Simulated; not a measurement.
Basis-set extrapolation for C2H9BOSi, SMILES `B[SiH](C)CO` (PBE0-D4/def2-TZVP geometry, frozen core). Multiplicity 1, RHF reference.

```json
{"": "HF", "def2-TZVPP": "-469.498574", "def2-QZVPP": "-469.516140"}
{"": "MP2 correlation", "def2-TZVPP": "-0.817838", "def2-QZVPP": "-0.875312"}
{"": "CCSD(T) correlation", "def2-TZVPP": "-0.909764", "def2-QZVPP": "not run"}
```

Energies in hartree. Use E(X) = E(∞) + A·exp(−7.88·√X) for Hartree–Fock and E(X) = E(∞) + B·X^(−2.97) for correlation, with X = 3 and 4, and add CCSD(T) minus MP2 of the smaller set to the MP2 limit.

Problem. What is the CCSD(T) energy at the basis-set limit?

Solution. HF limit: -469.516140 + (-0.017566) × 0.13774 = -469.51856. MP2 limit: -0.875312 + (-0.057474) × 0.74074 = -0.91789. Higher-order term: -0.909764 − (-0.817838) = -0.09193. Total: -470.52838 hartree, 3.27 eV below CCSD(T)/def2-TZVPP.

Wall-clock times of runs on this molecule (14 atoms): PBE0-D4/def2-TZVPP single point, 2.5 s; CCSD(T)/def2-TZVPP single point, 2.8 min. They ran on 4 threads of AMD EPYC 9B14. The hosts were shared, and the program was a development build.
